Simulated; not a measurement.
The gradient vanishes at this geometry of [CH3]− (point group C3v).

```xyz
4

C      0.0000     0.0000     0.3395
H      1.0185     0.0000    -0.1132
H     -0.5093     0.8820    -0.1132
H     -0.5093    -0.8820    -0.1132
```
Charge -1, spin multiplicity 1.

Q: A frequency calculation with frozen-core CCSD(T)/def2-TZVPD, restricted as run follows. What does it show?

A: Minimum. Harmonic wavenumbers (cm⁻¹): 1009, 1444, 1444, 2821, 2884, 2884.
